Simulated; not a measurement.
The numbers below are computed, except where a source is named.
Coulomb parameter of the 5f shell of the nobelium ion No2+ in the model configuration [Rn] 5f13 7s1, as a second difference U = [E(n + 1) + E(n - 1) - 2 E(n)] / (1)^2 with all orbitals relaxed. "Bare": the charge of the atom changes with n. "Screened": the 7s shell takes up the change at fixed total charge, which measures U(5f,5f) + U(7s,7s) - 2 U(5f,7s). Code: a radial shooting solver on a logarithmic mesh with Libxc functionals. Model: Dirac Kohn-Sham, LDA (Slater exchange, Perdew-Wang correlation), spin-unpolarised, spherical densities, finite nucleus; open shells are shared between the two j in proportion to 2j + 1; Fermi nuclear charge, rms radius 5.9 fm (estimated from 0.836 A^(1/3) + 0.57 fm).

case,configuration,E - E(n) (eV)
start,[Rn] 5f13 7s1,0.000
bare +1,[Rn] 5f14 7s1,-19.980
bare -1,[Rn] 5f12 7s1,35.445
screened +1,[Rn] 5f14,-6.789
screened -1,[Rn] 5f12 7s2,11.587

U(bare) = 15.465 eV, U(screened by 7s) = 4.799 eV.

Run times: 5 timed runs behind this took 0.26 to 0.27 s of wall time each (median 0.26 s), on one thread of Arm Neoverse N1. The hosts were shared, so the times are rough.
